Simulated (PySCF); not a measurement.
Relativistic terms along the 2-electron series

Hartree-Fock calculated with PySCF 2.14 for the closed shells 1s1/2, each ion in its own even-tempered s, p basis with a Gaussian nucleus. DC is four-component Dirac-Coulomb; Gaunt and Breit enter at first order (for levels, after relaxing the spinors in their mean field); X2C-1e keeps the bare 1/r₁₂; QED is absent.

Interval 2p3/2 − 2p1/2 (empty levels) in eV:

| ion | bare X2C-1e | screened X2C-1e | DC | DC+Breit | bare/DC+Breit | screened/DC+Breit |
| --- | --- | --- | --- | --- | --- | --- |
| C⁴⁺ | 0.02230 | 0.01858 | 0.01581 | 0.01272 | 1.753 | 1.460 |
| Ar¹⁶⁺ | 3.669 | 3.464 | 3.331 | 3.153 | 1.164 | 1.099 |
| Cu²⁷⁺ | 27.97 | 26.99 | 26.39 | 25.54 | 1.095 | 1.057 |
| Nb³⁹⁺ | 120.7 | 117.7 | 115.9 | 113.3 | 1.066 | 1.039 |
| Te⁵⁰⁺ | 331.8 | 325.1 | 321.5 | 315.7 | 1.051 | 1.030 |
| Eu⁶¹⁺ | 761.3 | 748.3 | 741.9 | 730.8 | 1.042 | 1.024 |
| W⁷²⁺ | 1556 | 1532 | 1522 | 1502 | 1.035 | 1.020 |
| Rn⁸⁴⁺ | 3112 | 3069 | 3055 | 3020 | 1.030 | 1.016 |
| No¹⁰⁰⁺ | 7223 | 7130 | 7113 | 7041 | 1.026 | 1.013 |

The bare one-electron operator overshoots most at low Z (ratio 1.75 for C⁴⁺, 1.03 for No¹⁰⁰⁺), because the two-electron spin-orbit terms, set mainly by the inner electrons, fall against the nuclear term as σ/Z; here (ratio − 1) × Z is 4.5 for the first ion and 2.6 for the last. From Z = 18 to 102 the DC+Breit interval grows as Z to the power 4.45.

Cost: 9 timed runs behind this needed 36 s to 2.4 min of wall time each (median 90 s), on one thread of various AMD EPYC, Arm Neoverse and Intel Xeon processors. The hosts were shared with other jobs, which can slow a run.
